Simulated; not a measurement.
Ar, 18 electrons, occupied as [Ar]. Method: scalar-relativistic Kohn-Sham, BLYP, spin-polarised, spherical densities, finite nucleus; Fermi nuclear charge, rms radius 3.4274 fm; computed with a radial shooting solver on a logarithmic mesh with Libxc functionals.

Normalised radial functions P(r) = r R(r), r in bohr:

```
   r/bohr * 2p, o 3s, + 3p (the largest magnitude, 1.58, reaches the edge; | marks zero, & curves that meet)
 0.009409                             & o
  0.01196                             & o
  0.01533                             +* o
  0.01949                             +* o
  0.02477                             + * o
  0.03174                             |+* o
  0.04036                             |+  &
  0.05171                             | + o*
  0.06574                             | + o   *
  0.08357                             | o+       *
   0.1071                             |o  +          *
   0.1361                           o |    +             *
   0.1731                        o    |     +                *
   0.2218                      o      |      +                  *
   0.2819                     o       |     +                    *
   0.3613                      o      |   +                     *
   0.4593                          o  |+                   *
   0.5839                          +  |  o            *
   0.7482                     +       |        *o
   0.9512                 +           |    *         o
    1.219               +             | *             o
     1.55                +            *             o
     1.97                  +          *         o
    2.524                      +      *    o
    3.209                         +   * o
    4.079                           + *o
    5.228                            +&
```

2p: eigenvalue -230.03 eV, 0 radial nodes, <r> = 0.377 bohr, 90 % of the charge inside 0.624 bohr. 3s: eigenvalue -24.134 eV, 2 radial nodes at r = 0.113, 0.515 bohr, <r> = 1.40 bohr, 90 % of the charge inside 2.14 bohr. 3p: eigenvalue -10.142 eV, 1 radial node at r = 0.487 bohr, <r> = 1.67 bohr, 90 % of the charge inside 2.66 bohr.

Run time: the calculation behind this took 0.18 s on one thread of Arm Neoverse N1. The host was shared with other jobs.
